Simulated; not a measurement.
Species: Mc I. Configuration: [Rn] 5f14 6d10 7s2 7p2.75 6f0.25 (fractional occupations, a model configuration). All-electron calculation, Dirac Kohn-Sham, LDA (Slater exchange, Perdew-Wang correlation), spin-unpolarised, spherical densities, finite nucleus; open shells fill j = l - 1/2 first; Fermi nuclear charge, rms radius 6.1 fm (estimated from 0.836 A^(1/3) + 0.57 fm). Program: a radial shooting solver on a logarithmic mesh with Libxc functionals.

Normalised radial functions P(r) = r R(r) (large component), r in bohr:

r            7p1/2
0.0006463   0.0137
0.001178    0.0209
0.002129    0.0318
0.003848    0.0486
0.006956    0.0720
0.01257     0.0917
0.02291     0.0663
0.04141    -0.0521
0.07485    -0.1124
0.1353      0.1295
0.2446     -0.0305
0.4457     -0.1097
0.8056      0.3350
1.456      -0.4680
2.632      -0.6471
4.758      -0.1913
8.669      -0.0105
15.67      0.0000
28.33      0.0000
51.2       0.0000
92.55       0.0000

7p1/2: eigenvalue -8.975 eV, 5 radial nodes at r = 0.0334, 0.103, 0.236, 0.492, 1.09 bohr, <r> = 2.53 bohr, 90 % of the charge inside 3.77 bohr.

The run behind this needed 0.41 s of wall time on one thread (processor not recorded).
